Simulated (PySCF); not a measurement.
Molecule: SMILES BC[Si@H](P)Cl, CH7BClPSi.

Cartesian coordinates in Å; atom numbers follow the order of the lines, from 1:
```xyz
12

B    -1.2537   -0.7078   -0.6715
C    -0.6864   -2.1413   -0.6155
Si    1.0161   -2.0844    0.1931
P     2.4109   -0.8210   -1.0471
Cl    1.7915   -4.0112    0.1959
H    -1.8884   -0.2554    0.2542
H    -1.0115    0.0132   -1.6133
H    -0.4942   -2.5891   -1.6044
H    -1.2617   -2.8333    0.0218
H     0.9132   -1.6598    1.6174
H     3.4523   -0.8657   -0.0701
H     1.8564    0.3965   -0.5374
```

Spin–spin couplings on one PBE0-D3(BJ)/def2-SVP geometry, PySCF, gas phase, non-relativistic, equivalent pairs averaged (spin–dipole term only in couplings to heteroatoms); isotopes ²⁹Si, ¹H, ³¹P, ¹¹B, ¹³C; functional B3LYP.

Question: How do the couplings (Hz) change with the basis set? Times are CPU seconds on 1 thread of an Arm Neoverse V1, shared host. Far from the basis limit: 6-31G*, pcJ-0, def2-TZVP, cc-pVTZ.

Answer: 
```
basis set  functions  ¹J(Si3,H10)  ¹J(P4,H11)  ¹J(B1,H6)  ¹J(C2,H8)  ¹J(C2,H9)  ¹J(B1,C2)  ¹J(C2,Si3)  core-s
   6-31G*         96       -212.4       163.4      146.1      144.1      142.1       58.6       -33.6      13
    pcJ-0         98       -242.0        83.4      123.3      117.5      116.6       37.1        -9.2      13
def2-TZVP        215       -203.0       144.0      130.9      126.6      125.9       49.8       -17.5      44
  cc-pVTZ        260       -188.7       118.8      133.5      119.2      118.7       43.0       -14.1      59
```

The Fermi-contact term samples the wavefunction at the nucleus, which is why sets with added tight s functions (names with J) are made for couplings.
